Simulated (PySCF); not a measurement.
Family: para-carborane with X on both carbons. Gas-phase values, no solvent. Each species was relaxed from one start; no search for lower structures was made at this level.

These are PySCF 2.14.0 with CAM-B3LYP-D3(BJ)/def2-SVP // PBE0-D3(BJ)/def2-SVP values and carry that method's errors. Delta-SCF ions had no search for a lower state. Excitations are Tamm–Dancoff values on a coarser integration grid. The basis has no diffuse functions, so Rydberg states are missing or too high.

```json
[
 {"species": "X = H", "S1 excitation (TDA) (eV)": "7.87", "vertical ionisation energy (Delta-SCF) (eV)": "10.86", "LUMO (eV)": "1.05", "HOMO–LUMO gap (eV)": "11.34"},
 {"species": "X = (SH) (1,12-(SH)2-para-carborane)", "S1 excitation (TDA) (eV)": "5.58", "vertical ionisation energy (Delta-SCF) (eV)": "9.48", "LUMO (eV)": "0.56", "HOMO–LUMO gap (eV)": "9.26"},
 {"species": "X = (NH2) (1,12-(NH2)2-para-carborane)", "S1 excitation (TDA) (eV)": "6.81", "vertical ionisation energy (Delta-SCF) (eV)": "9.56", "LUMO (eV)": "1.17", "HOMO–LUMO gap (eV)": "10.01"},
 {"species": "X = (ethynyl) (1,12-(ethynyl)2-para-carborane)", "S1 excitation (TDA) (eV)": "6.06", "vertical ionisation energy (Delta-SCF) (eV)": "10.09", "LUMO (eV)": "0.14", "HOMO–LUMO gap (eV)": "9.55"},
 {"species": "X = (CN)", "S1 excitation (TDA) (eV)": "6.98", "vertical ionisation energy (Delta-SCF) (eV)": "11.91", "LUMO (eV)": "-0.66", "HOMO–LUMO gap (eV)": "10.53"}
]
```
